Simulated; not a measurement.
The numbers below are computed, except where a source is named.
Pu LXXXIX, configuration [He] 2s2 2p(up 2, down 0). Code: a radial shooting solver on a logarithmic mesh with Libxc functionals. Model: scalar-relativistic Kohn-Sham, LDA (Slater exchange, Perdew-Wang correlation), spin-polarised, spherical densities, finite nucleus; Fermi nuclear charge, rms radius 5.8948 fm.

Unscreened Slater integrals over Kohn-Sham orbitals (hartree). They are taken over the spin-up orbitals.

\begin{tabular}{lr}
integral & value \\ \hline
F0(2p,2p) & 18.204 \\
F2(2p,2p) & 8.5757 \\
F0(2p,2s) & 17.308 \\
G1(2p,2s) & 10.044 \\
F0(2p,1s) & 24.894 \\
G1(2p,1s) & 4.7958 \\
F0(2s,2s) & 16.792 \\
F0(2s,1s) & 24.069 \\
G0(2s,1s) & 2.6683 \\
F0(1s,1s) & 72.867 \\
\end{tabular}

Derived for the open shells (J is the average intra-shell exchange parameter used in DFT+U). 2p: J = F2/5 = 1.715 hartree.

The calculation behind this took 0.08 s of wall time on one thread (processor not recorded).
